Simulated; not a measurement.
The numbers below are computed, except where a source is named.
Species: Db III. Configuration: [Rn] 5f14 6d2 7s1.

Level of theory: scalar-relativistic Kohn-Sham, SCAN, spin-polarised, spherical densities, finite nucleus; open shells are filled with parallel spins first (spin-orbit coupling, left out, can overturn this in heavy ions); meta-GGA in the generalised Kohn-Sham scheme; Fermi nuclear charge, rms radius 5.96 fm (estimated from 0.836 A^(1/3) + 0.57 fm) (a radial shooting solver on a logarithmic mesh with Libxc functionals).

Energy parts (Ry):
| part | energy |
|---|---|
| total | -78906.5254 |
| kinetic | 99323.7877 |
| electron-nucleus | -205592.8270 |
| Hartree | 28570.7964 |
| exchange-correlation | -1208.2826 |

Orbitals (lengths in bohr, moments of r in powers of bohr; <r^-3> diverges for s and p1/2; r(max) is where P^2 peaks):
orbital  occ.  eigenvalue (Ry)  <r^-3>    r(max)   <1/r>
1s up       1        -11892.53       -  0.006211   159.7
1s down     1        -11892.52       -  0.006211   159.7
2s up       1        -2351.285       -   0.03877   37.76
2s down     1        -2351.283       -   0.03877   37.76
2p up       3        -1842.685   85430   0.03475   28.73
2p down     3        -1842.682   85430   0.03475   28.73
3s up       1        -620.3069       -    0.1110   13.67
3s down     1        -620.3062       -    0.1110   13.67
3p up       3        -482.7605   21880    0.1174   11.20
3p down     3        -482.7596   21880    0.1174   11.20
3d up       5        -387.1363    2100   0.09695   10.19
3d down     5        -387.1341    2100   0.09695   10.19
4s up       1        -171.7383       -    0.2463   5.985
4s down     1        -171.7348       -    0.2463   5.985
4p up       3        -126.9984    6162    0.2699   5.045
4p down     3        -126.9955    6162    0.2700   5.045
4d up       5        -90.38278   553.3    0.2725   4.534
4d down     5        -90.37897   553.3    0.2725   4.534
4f up       7        -54.67724   128.7    0.2318   4.185
4f down     7        -54.67325   128.7    0.2318   4.185
5s up       1        -42.19272       -    0.4965   2.790
5s down     1        -42.18606       -    0.4965   2.790
5p up       3        -27.68736    1647    0.5610   2.344
5p down     3        -27.68397    1646    0.5611   2.343
5d up       5        -14.79115   127.6    0.6203   1.986
5d down     5        -14.78686   127.6    0.6203   1.986
6s up       1         -7.41309       -     1.026   1.196
6s down     1         -7.37023       -     1.025   1.201
6p up       3         -4.03688   252.3     1.254  0.9071
6p down     3         -3.94904   260.3     1.248  0.9192
5f up       7         -3.03376   18.06    0.7205   1.465
5f down     7         -3.01152   18.23    0.7198   1.473
7s up       1         -1.61777       -     2.447  0.4682
6d up       2         -1.46050   9.451     1.759  0.5867

The highest occupied level is 6d up at -19.871 eV. The density falls to 0.001 e/bohr^3 at r = 4.06 bohr. The spin density at the nucleus is 850.6 e/bohr^3 (1s 2.4, 2s 0.4, 3s 2.1, 4s 4.6, 5s 7.2, 6s -60.5, 7s 894.5). Spin moment in Bohr magnetons: 3. For comparison, the ionisation energy in NIST's Atomic Spectra Database is 23 eV (theoretical). In exact Kohn-Sham theory the highest level is minus the ionisation energy, but local and semilocal functionals leave it too shallow, through self-interaction and a potential that decays too fast; potentials with the right tail come closer.

Empty levels of this run are not shown, since the potential may be unsettled where no density lies.

The run behind this took 0.31 s of wall time on one thread (processor not recorded).
